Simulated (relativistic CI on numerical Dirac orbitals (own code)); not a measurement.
# Sensitivity of the levels of Es LXV to α and to the nuclear radius

Calculated at this level of theory: Dirac-Coulomb-Breit CI, KLI orbitals optimised for each configuration, derivatives by finite differences, unscaled Slater integrals, QED left out (own radial code, finite nucleus).

Configuration list (outside the closed core [Ar] 3d10): 4s2.4p5, 4s2.4p4.4d, 4s.4p6, 4s2.4p4.4f, 4s.4p5.4d, 4s.4p5.4f. Double excitations out of closed p, d and f shells are left out; levels of such configurations are missing from the list, as are those of other unlisted configurations, and high levels can miss mixing partners.

With x = (α/α₀)² − 1 an excitation energy changes as ω = ω₀ + qx; K = 2q/ω₀ is the relative enhancement. Terms are leading LS components, so labels can repeat. The field-shift factor is F = δν/δ⟨r²⟩ for the transition from the lowest level.

Lowest level 4s2.4p5 2P°_3/2.

```tsv
Level	ω₀ (cm⁻¹)	q (cm⁻¹)	F (GHz/fm²)
4s2.4p4.4d 4D_3/2	1963828	155900	128
4s2.4p4.4d 4D_5/2	2006304	167100	127
4s2.4p4.4d 4P_1/2	2012227	167000	94.5
4s2.4p4.4d 2F_7/2	2021825	154800	123
4s2.4p4.4d 2D_3/2	2134522	165500	130
4s2.4p4.4d 2F_7/2	2695538	912900	207
4s2.4p4.4d 4F_9/2	2705128	911100	205
4s2.4p4.4d 2P_1/2	2770083	937800	77.4
4s2.4p4.4d 2D_5/2	2874879	917900	219
4s2.4p4.4d 2P_3/2	2951496	933900	206
4s2.4p4.4d 2D_5/2	2994208	938800	191
4s2.4p5 2P°_1/2	3681574	5.46e+06	-4290
4s2.4p4.4f 2F°_5/2	5041252	956900	208
```

At this charge energies of transitions that change n are usually good to better than 1 %, and those within a shell (Δn = 0) to a few per cent.

(1) Which transition from the lowest level has the largest |K|?

Answers

(1) 4s2.4p5 2P°_1/2 at 3681574 cm⁻¹, K = 2.97.
